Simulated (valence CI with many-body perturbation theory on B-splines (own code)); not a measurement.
# Level structure of Lv102+

Computed by valence CI with perturbative core correlation (CI+MBPT): four valence electrons over a frozen Dirac-Fock core [Ne], radial functions for each j: 11 s, 11 p, 10 d, 8 f, 5 g, 2 h, with the one-electron correlation potential Σ1, the two-electron term Σ2, the three-electron term Σ3, Breit, model QED; selected CI, second order for the rest, scaled by the run's own slope (own B-spline code, finite nucleus).

The last digits are not significant, and no measured levels were compared; by estimate large intervals hold to a few tenths of a per cent, small ones and those within an open d or f shell to about a per cent. Among the levels kept, up to 1100 cm⁻¹ of a level comes from second order outside the variational space, and about a tenth of that is noise between levels of different J, which matters for small intervals. The start configuration was taken from a lighter ion of the sequence.

Levels 91 to 135 of 197, with energies above the lowest level, (3s^2 3p1/2^2) J=0. "Leading %" is the weight of the configuration and term that name the level; weights of strongly mixed levels are sums over their largest components and can fall short. In the jj column 3d3/2^4 stands for four electrons in 3d with j = 3/2. Lifetimes count E1, E2, E3, M1 and M2 decay at the calculated energies, and are blank where another channel may lead or the interval is too uncertain; long ones can be off by a factor of two.

| No. | Configuration | Term | J | E (Ry) | Leading % | Leading jj | Lifetime | Second component |
| --- | --- | --- | --- | --- | --- | --- | --- | --- |
| 91 | 3p3.3d | 1P° | 1 | 673.52 | 22 | 3p1/2^2 3p3/2 3d5/2 (74 %) | 24.2 fs | 20 % 3p3.3d 3P° |
| 92 | 3s.3p.3d2 | 3D° | 1 | 674.09 | 50 | 3s 3p1/2 3d3/2 3d5/2 (97 %) | 79.5 fs | 13 % 3s.3p.3d2 3P° |
| 93 | 3s.3p.3d2 | 3P° | 0 | 674.52 | 50 | 3s 3p1/2 3d3/2 3d5/2 (99 %) | 122 fs | 27 % 3s.3p.3d2 5D° |
| 94 | 3s.3p.3d2 | 3D° | 3 | 676.12 | 22 | 3s 3p1/2 3d3/2 3d5/2 (86 %) | 3.28 fs | 14 % 3s.3p.3d2 5D° |
| 95 | 3s.3p.3d2 | 3P° | 2 | 676.31 | 23 | 3s 3p1/2 3d3/2 3d5/2 (100 %) | 4.00 fs | 16 % 3s.3p.3d2 5D° |
| 96 | 3s.3p.3d2 | 3F° | 4 | 677.03 | 44 | 3s 3p1/2 3d3/2 3d5/2 (87 %) | 2.63 fs | 13 % 3s.3p.3d2 5D° |
| 97 | 3s.3p.3d2 | 3D° | 2 | 678.67 | 23 | 3s 3p1/2 3d3/2 3d5/2 (87 %) | 2.49 fs | 13 % 3s.3p.3d2 3F° |
| 98 | 3s.3p.3d2 | 1F° | 3 | 678.68 | 24 | 3s 3p1/2 3d3/2 3d5/2 (87 %) | 2.80 fs | 23 % 3s.3p.3d2 3G° |
| 99 | 3s.3p.3d2 | 1P° | 1 | 680.25 | 15 | 3s 3p1/2 3d3/2 3d5/2 (79 %) | 2.25 fs | 12 % 3s.3p.3d2 3P° |
| 100 | 3s2.3d2 | 3F | 4 | 697.38 | 77 | 3s^2 3d5/2^2 (99 %) | 117 fs | 22 % 3s2.3d2 1G |
| 101 | 3p2.3d2 | 3F | 3 | 698.65 | 34 | 3p1/2^2 3d3/2 3d5/2 (99 %) | 218 fs | 19 % 3p2.3d2 5G |
| 102 | 3s2.3d2 | 1D | 2 | 698.80 | 47 | 3s^2 3d5/2^2 (99 %) | 108 fs | 45 % 3s2.3d2 3P |
| 103 | 3p2.3d2 | 3P | 2 | 700.09 | 23 | 3p1/2^2 3d3/2 3d5/2 (99 %) | 209 fs | 19 % 3p2.3d2 3F |
| 104 | 3p2.3d2 | 1G | 4 | 700.41 | 27 | 3p1/2^2 3d3/2 3d5/2 (99 %) | 211 fs | 21 % 3p2.3d2 3H |
| 105 | 3p2.3d2 | 3P | 1 | 701.01 | 39 | 3p1/2^2 3d3/2 3d5/2 (99 %) | 200 fs | 29 % 3p2.3d2 5D |
| 106 | 3s2.3d2 | 1S | 0 | 702.25 | 62 | 3s^2 3d5/2^2 (99 %) | 96.7 fs | 37 % 3s2.3d2 3P |
| 107 | 3s.3p.3d2 | 5D° | 4 | 717.85 | 36 | 3s 3p1/2 3d5/2^2 (100 %) | 112 fs | 20 % 3s.3p.3d2 3F° |
| 108 | 3s.3p.3d2 | 3D° | 2 | 719.94 | 25 | 3s 3p1/2 3d5/2^2 (100 %) | 108 fs | 18 % 3s.3p.3d2 3P° |
| 109 | 3s.3p.3d2 | 3G° | 5 | 720.10 | 42 | 3s 3p1/2 3d5/2^2 (100 %) | 130 fs | 20 % 3s.3p.3d2 5G° |
| 110 | 3s.3p.3d2 | 3D° | 3 | 722.06 | 31 | 3s 3p1/2 3d5/2^2 (100 %) | 113 fs | 22 % 3s.3p.3d2 3F° |
| 111 | 3s.3p.3d2 | 3G° | 4 | 722.50 | 29 | 3s 3p1/2 3d5/2^2 (100 %) | 110 fs | 19 % 3s.3p.3d2 1G° |
| 112 | 3s.3p.3d2 | 3D° | 3 | 722.68 | 37 | 3s 3p1/2 3d5/2^2 (99 %) | 81.2 fs | 17 % 3s.3p.3d2 3F° |
| 113 | 3s.3p.3d2 | 3F° | 2 | 723.37 | 28 | 3s 3p1/2 3d5/2^2 (99 %) | 88.7 fs | 25 % 3s.3p.3d2 1D° |
| 114 | 3s.3p.3d2 | 3D° | 1 | 723.51 | 30 | 3s 3p1/2 3d5/2^2 (99 %) | 86.8 fs | 15 % 3s.3p.3d2 1P° |
| 115 | 3s.3p.3d2 | 3P° | 0 | 723.73 | 75 | 3s 3p1/2 3d5/2^2 (100 %) | 81.9 fs | 20 % 3s.3p.3d2 5D° |
| 116 | 3s.3p.3d2 | 3P° | 1 | 726.07 | 47 | 3s 3p1/2 3d5/2^2 (99 %) | 67.2 fs | 20 % 3s.3p.3d2 1P° |
| 117 | 3s2.3p.4s | 3P° | 0 | 734.13 | 100 | 3s^2 3p1/2 4s (100 %) | 1.72 fs |  |
| 118 | 3s2.3p.4s | 3P° | 1 | 734.41 | 66 | 3s^2 3p1/2 4s (100 %) | 1.51 fs | 33 % 3s2.3p.4s 1P° |
| 119 | 3s2.3p.4p | 3D | 1 | 744.19 | 74 | 3s^2 3p1/2 4p1/2 (100 %) | 4.46 fs | 22 % 3s2.3p.4p 1P |
| 120 | 3s2.3p.4p | 3P | 0 | 747.17 | 67 | 3s^2 3p1/2 4p1/2 (100 %) | 4.54 fs | 33 % 3s2.3p.4p 1S |
| 121 | 3p2.3d2 | 3F | 4 | 748.27 | 35 | 3p1/2^2 3d5/2^2 (99 %) | 123 fs | 13 % 3p2.3d2 5D |
| 122 | 3p2.3d2 | 3P | 2 | 749.72 | 23 | 3p1/2^2 3d5/2^2 (99 %) | 111 fs | 16 % 3p2.3d2 1D |
| 123 | 3p2.3d2 | 3P | 0 | 753.09 | 61 | 3p1/2^2 3d5/2^2 (98 %) | 59.6 fs | 20 % 3p2.3d2 1S |
| 124 | 3s.3p2.4s | 5P | 1 | 758.54 | 38 | 3s 3p1/2^2 4s (100 %) | 1.72 fs | 33 % 3s.3p2.4s 3S |
| 125 | 3s.3p2.4s | 3P | 0 | 760.97 | 66 | 3s 3p1/2^2 4s (99 %) | 1.76 fs | 33 % 3s.3p2.4s 1S |
| 126 | 3s.3p2.4p | 3P° | 0 | 768.97 | 55 | 3s 3p1/2^2 4p1/2 (100 %) | 4.43 fs | 38 % 3s.3p2.4p 5D° |
| 127 | 3s.3p2.4p | 3P° | 1 | 768.97 | 33 | 3s 3p1/2^2 4p1/2 (100 %) | 1.47 fs | 19 % 3s.3p2.4p 5D° |
| 128 | 3s.3p3 | 3P° | 2 | 838.58 | 50 | 3s 3p3/2^3 (100 %) | 4.43 fs | 21 % 3s.3p3 5S° |
| 129 | 3s.3p3 | 1P° | 1 | 843.23 | 34 | 3s 3p3/2^3 (99 %) | 1.87 fs | 27 % 3s.3p3 3D° |
| 130 | 3s2.3p.4p | 3P | 1 | 853.69 | 50 | 3s^2 3p1/2 4p3/2 (100 %) | 7.30 fs | 30 % 3s2.3p.4p 3S |
| 131 | 3s2.3p.4p | 3D | 2 | 853.77 | 51 | 3s^2 3p1/2 4p3/2 (100 %) | 7.29 fs | 33 % 3s2.3p.4p 1D |
| 132 | 3p4 | 1D | 2 | 863.82 | 29 | 3s 3p3/2^2 3d3/2 (56 %) | 3.89 fs | 14 % 3p4 3P |
| 133 | 3p4 | 3P | 1 | 864.86 | 58 | 3p1/2 3p3/2^3 (58 %) | 3.11 fs | 18 % 3s.3p2.3d 5P |
| 134 | 3s2.3p.4d | 3F° | 2 | 865.28 | 74 | 3s^2 3p1/2 4d3/2 (100 %) | 4.80 fs | 20 % 3s2.3p.4d 1D° |
| 135 | 3s2.3p.4d | 3D° | 1 | 865.79 | 50 | 3s^2 3p1/2 4d3/2 (100 %) | 1.50 fs | 33 % 3s2.3p.4d 1P° |

The calculation behind this took 2.2 min of wall time on one thread of Arm Neoverse V1. The host was shared, so the time is rough.
